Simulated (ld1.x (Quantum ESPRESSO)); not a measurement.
Logarithmic derivatives: C, PAW

* Element: C (Z = 6)
* Generator: ld1.x (Quantum ESPRESSO) 7.5
* Type: PAW
* Functional: PBEsol
* Relativity: scalar-relativistic
* Frozen core: [He]
* Valence charge: 4
* Reference configuration: 2s1.5 2p2.5
* Partial waves: 2s (bound): rcut 1.00, rcutus 1.40 bohr; 2s channel at -0.5 Ry: rcut 1.00, rcutus 1.40 bohr; 2p (bound): rcut 2.55, rcutus 2.80 bohr; 2p channel at 0.5 Ry: rcut 2.55, rcutus 2.80 bohr
* Local potential: all-electron potential smoothed inside 1.85 bohr (lloc = -1)
* Core correction: Bessel-smoothed model core inside 1.30 bohr
* Augmentation charge: BESSEL, radius 0.70 bohr

The phase is arctan(r·u′/u) with u = r·R(r), unwrapped; energies in Ry, scanned from -3 to 5 Ry. A pole is an energy at which the radial function vanishes at the test radius. The pseudo phase is shifted by a multiple of π to meet the all-electron one at the reference energy, and phase errors are pseudo minus all-electron; the curves can meet again beyond the range given. Levels narrower than the energy grid can be missing from the lists of poles.

Problem. For each channel, where are the poles, and over which energies does the pseudopotential scatter like the atom?

Solution.

```tsv
channel	radius (bohr)	reference energy (Ry)	poles, all-electron	poles, pseudo	unbroken range about the reference energy with phases within 0.05 rad	phase error 1 Ry above the reference energy (rad)
s	3.05	-1.02	-0.87, 3.08	-0.87, 3.08	the whole range	-0.000
p	3.05	-0.40	-0.19, 3.14	-0.19, 2.33	below 1.0	-0.000
```

Phases in the p channel:

```json
{"E (Ry)": "-3.00", "all-electron": "1.375", "pseudo": "1.372"}
{"E (Ry)": "-2.76", "all-electron": "1.366", "pseudo": "1.363"}
{"E (Ry)": "-2.52", "all-electron": "1.356", "pseudo": "1.352"}
{"E (Ry)": "-2.28", "all-electron": "1.343", "pseudo": "1.339"}
{"E (Ry)": "-2.04", "all-electron": "1.328", "pseudo": "1.324"}
{"E (Ry)": "-1.80", "all-electron": "1.308", "pseudo": "1.304"}
{"E (Ry)": "-1.56", "all-electron": "1.283", "pseudo": "1.279"}
{"E (Ry)": "-1.32", "all-electron": "1.247", "pseudo": "1.242"}
{"E (Ry)": "-1.08", "all-electron": "1.189", "pseudo": "1.184"}
{"E (Ry)": "-0.84", "all-electron": "1.069", "pseudo": "1.064"}
{"E (Ry)": "-0.60", "all-electron": "0.610", "pseudo": "0.603"}
{"E (Ry)": "-0.36", "all-electron": "-1.223", "pseudo": "-1.224"}
{"E (Ry)": "-0.12", "all-electron": "-1.636", "pseudo": "-1.637"}
{"E (Ry)": "0.12", "all-electron": "-1.776", "pseudo": "-1.777"}
{"E (Ry)": "0.36", "all-electron": "-1.883", "pseudo": "-1.883"}
{"E (Ry)": "0.60", "all-electron": "-2.011", "pseudo": "-2.012"}
{"E (Ry)": "0.84", "all-electron": "-2.219", "pseudo": "-2.228"}
{"E (Ry)": "1.08", "all-electron": "-2.647", "pseudo": "-2.720"}
{"E (Ry)": "1.32", "all-electron": "-3.434", "pseudo": "-3.649"}
{"E (Ry)": "1.56", "all-electron": "-4.045", "pseudo": "-4.233"}
{"E (Ry)": "1.80", "all-electron": "-4.326", "pseudo": "-4.478"}
{"E (Ry)": "2.04", "all-electron": "-4.469", "pseudo": "-4.609"}
{"E (Ry)": "2.28", "all-electron": "-4.556", "pseudo": "-4.697"}
{"E (Ry)": "2.52", "all-electron": "-4.614", "pseudo": "-4.768"}
{"E (Ry)": "2.76", "all-electron": "-4.658", "pseudo": "-4.837"}
{"E (Ry)": "3.00", "all-electron": "-4.694", "pseudo": "-4.914"}
{"E (Ry)": "3.24", "all-electron": "-4.725", "pseudo": "-5.014"}
{"E (Ry)": "3.48", "all-electron": "-4.753", "pseudo": "-5.168"}
{"E (Ry)": "3.72", "all-electron": "-4.782", "pseudo": "-5.450"}
{"E (Ry)": "3.96", "all-electron": "-4.811", "pseudo": "-6.011"}
{"E (Ry)": "4.20", "all-electron": "-4.845", "pseudo": "-6.735"}
{"E (Ry)": "4.44", "all-electron": "-4.886", "pseudo": "-7.169"}
{"E (Ry)": "4.68", "all-electron": "-4.940", "pseudo": "-7.383"}
{"E (Ry)": "4.92", "all-electron": "-5.021", "pseudo": "-7.501"}
```

Time and hardware: the run behind this took 0.65 s on one thread (processor not recorded).
